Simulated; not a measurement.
Program: an electronic-structure code. Geometries: PBE0-D4/def2-TZVP. ΔE: electronic, gas phase. CCSD(T)/CBS is the MP2 limit (def2-TZVPP, def2-QZVPP) plus CCSD(T) − MP2 in def2-TZVPP, frozen cores. DFT in def2-TZVPP. B3LYP here is the variant with VWN-RPA as its local correlation; programs differ in this. For Se outer-core shells are correlated without core-valence functions, which leaves a few kJ/mol of doubt a bond. Scalar relativity is left out up to krypton. One conformer a species, not always the lowest.

Reaction (formal exchange of groups at the Si–Se bond): `CC[Se][SiH3]` + `[SiH3][SiH]1BC1` → `[SiH3]B1C[SiH]1[SiH3]` + `CC[SeH]`

CCSD(T)/CBS gives +0.58 eV.

Task: Another level gave +0.49 eV. Which?
A. PBE/def2-TZVPP
B. SCS-MP2/def2-TZVPP
C. HF/def2-TZVPP
D. B3LYP/def2-TZVPP

Result: A. PBE 0.49, HF/def2-TZVPP 0.65, SCS-MP2/def2-TZVPP 0.59, B3LYP 0.55 eV.

Largest T1 diagnostic among the species: 0.015.

In def2-TZVPP, CCSD(T) changes the Hartree–Fock value by −0.13 eV (the triples alone add −0.01 eV) and MP2 changes it by −0.05 eV. From PBE to PBE0 (25 % exact exchange), in def2-TZVPP and without D4, ΔE moves by +0.04 eV.

CCSD(T)/CBS has its own doubt, a few kJ/mol and more with outer-core shells, so smaller differences from it don't rank the levels.

Wall times of runs on species here (9 to 14 atoms): PBE0-D4/def2-TZVPP single point (4 runs), 3.6 to 4.1 s each; CCSD(T)/def2-TZVPP single point (4 runs), 1.9 to 13 min each. They ran on 2 to 4 threads of Arm Neoverse V1 or Arm Neoverse V2 (where recorded). Some hosts were shared with other jobs. The program was a development build.
